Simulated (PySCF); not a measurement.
Orbital gap (eV) of eight compounds of closed-shell metals: PBE beside CAM-B3LYP, computed with PySCF for isolated molecules in the bases named; differences from unrounded values. The eight are the first of their class met in an unordered collection, after screening for sound electronic states; none was chosen by its value. Each molecule has one DFT geometry for both levels.

```tsv
molecule	basis	CAM-B3LYP
Al(Br)(Me)(OH) (CH4AlBrO), SMILES [CH3][Al]([OH])[Br]	def2-TZVP	10.10
Ga(F)(Me)(OMe) (C2H6FGaO), SMILES C[O][Ga]([CH3])[F]	def2-TZVP	9.94
CH5GaO2, SMILES C[O][GaH][OH]	def2-TZVP	9.43
C2H5BeBr, SMILES [Br][Be][CH2]C	def2-TZVPD	9.84
Ga(F)2(NHMe) (CH4F2GaN), SMILES C[NH][Ga]([F])[F]	def2-TZVP	8.59
C2H7AlS, SMILES [CH3][AlH][S]C	def2-TZVP	8.36
Al(GeH3)(H)(OMe) (CH7AlGeO), SMILES C[O][AlH][GeH3]	def2-TZVP	8.26
Al2(mu-Br)2(H)4 (Al2Br2H4), SMILES [AlH2][Br].[AlH2][Br] (of the two monomers; the molecule is their bridged dimer), neutral, multiplicity 1	def2-TZVP	9.52
```

Estimate the PBE values and say how PBE differs from CAM-B3LYP over the set. (The exact figures need the calculation; the answer reports its results.)


| molecule | PBE | difference |
|---|---|---|
| Al(Br)(Me)(OH) (CH4AlBrO), SMILES [CH3][Al]([OH])[Br] | 5.80 | -4.31 |
| Ga(F)(Me)(OMe) (C2H6FGaO), SMILES C[O][Ga]([CH3])[F] | 5.13 | -4.81 |
| CH5GaO2, SMILES C[O][GaH][OH] | 4.86 | -4.58 |
| C2H5BeBr, SMILES [Br][Be][CH2]C | 5.70 | -4.13 |
| Ga(F)2(NHMe) (CH4F2GaN), SMILES C[NH][Ga]([F])[F] | 3.87 | -4.72 |
| C2H7AlS, SMILES [CH3][AlH][S]C | 4.27 | -4.09 |
| Al(GeH3)(H)(OMe) (CH7AlGeO), SMILES C[O][AlH][GeH3] | 4.10 | -4.16 |
| Al2(mu-Br)2(H)4 (Al2Br2H4), SMILES [AlH2][Br].[AlH2][Br] (of the two monomers; the molecule is their bridged dimer), neutral, multiplicity 1 | 5.19 | -4.33 |
PBE lies below CAM-B3LYP in 8 and above it in 0 of the eight; the mean signed difference is -4.39 and the largest -4.81 eV.
